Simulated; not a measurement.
A made-up structure of CH$_{3}$BSSi, singlet:

B1  (-0.577, 0.447, 0.011)
Si2  (1.400, 1.156, 1.344)
C3  (0.888, -0.205, 0.548)
S4  (-0.013, -1.455, -0.150)
H5  (-0.354, -2.618, 0.468)
H6  (-1.512, 0.515, 0.753)
H7  (0.420, -1.420, -1.436)
(Å)

It is relaxed with PBE-D4/def2-SVP and then PBE0-D4/def2-TZVP. Atoms count as bonded within 1.22 times the sum of their covalent radii (H–H: 0.88 Å). The end point is not checked to be a true minimum.

(1) Does its bonding change? (Judge from chemistry; the calculation decides.)

Answers

(1) The calculation gives: Yes. Formed: B1–Si2; broken: B1–S4.

Where it ends: The first stage lowers the energy by 5.10 eV in 19 steps. It ends as CH₃BSSi ([SH2][C]1[BH][Si]1):
| atom | x (Å) | y (Å) | z (Å) |
| --- | --- | --- | --- |
| B1 | -0.4134 | 0.9627 | 0.5304 |
| Si2 | 1.2078 | 0.7210 | 1.6166 |
| C3 | 0.1946 | -0.3562 | 0.5858 |
| S4 | -0.1404 | -1.9493 | 0.0907 |
| H5 | 1.0614 | -2.5775 | -0.0498 |
| H6 | -1.3240 | 1.5308 | 0.0180 |
| H7 | -0.3337 | -1.9110 | -1.2539 |

Labels in which every atom is bracketed show which atoms are joined, not bond orders.

For scale, one of the runs: PBE0-D4/def2-TZVP relaxation, 154 basis functions, launched by `dft run in.yaml --threads 2 --pin off --events-out ev --progress --plain --max-ram 4352MiB`. Hardware: 2 CPU threads of an Arm Neoverse V2, shared host. Wall time about 39 s.
